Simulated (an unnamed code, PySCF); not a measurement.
Ways to break one bond of C[Si](O)(O)O [trihydroxy(methyl)silane]:

A. C[Si](O)(O)O [trihydroxy(methyl)silane] -> [CH2][Si](O)(O)O + H atom
B. C[Si](O)(O)O → C[Si](O)O + [OH] (HO)
C. C[Si](O)(O)O [trihydroxy(methyl)silane] -> O[Si](O)O + [CH3] (CH3)
D. C[Si](O)(O)O [trihydroxy(methyl)silane] -> C[Si]([O])(O)O + H atom

Quantity: bond dissociation energy (enthalpy at 298 K, with B3LYP-D3(BJ) rigid-rotor harmonic-oscillator terms), kcal/mol. Geometries: B3LYP-D3(BJ)/def2-TZVP minima from the unnamed code, one conformer each, not searched for the lowest. Frequencies are from the unnamed code or PySCF. Valence correlation only, unless marked. Open shells are spin-unrestricted. Spin-orbit coupling is left out. Non-relativistic. CBS(X,Y): correlation extrapolated as X^-3; Hartree-Fock from the larger set. [CCSD(T)-MP2]/basis is that difference in the basis named.

```csv
,LC-wPBE-D4/def2-TZVPD (unnamed code + dftd4),CCSD/6-31G (unnamed code),CCSD(T)/cc-pV(T+d)Z (unnamed code),"RI-MP2/CBS(cc-pV(T+d)Z,cc-pV(Q+d)Z)+[CCSD(T)-MP2]/cc-pV(T+d)Z (unnamed code)"
A,98.4,91.6,100.7,___
B,133.2,104.6,135.4,___
C,95.3,84.3,96.7,___
D,117.3,102.2,119.3,___
```

### Question
What belongs in the gaps?

### Answer

- A, RI-MP2/CBS(cc-pV(T+d)Z,cc-pV(Q+d)Z)+[CCSD(T)-MP2]/cc-pV(T+d)Z (unnamed code): 102.4
- B, RI-MP2/CBS(cc-pV(T+d)Z,cc-pV(Q+d)Z)+[CCSD(T)-MP2]/cc-pV(T+d)Z (unnamed code): 138.7
- C, RI-MP2/CBS(cc-pV(T+d)Z,cc-pV(Q+d)Z)+[CCSD(T)-MP2]/cc-pV(T+d)Z (unnamed code): 98.6
- D, RI-MP2/CBS(cc-pV(T+d)Z,cc-pV(Q+d)Z)+[CCSD(T)-MP2]/cc-pV(T+d)Z (unnamed code): 122.9
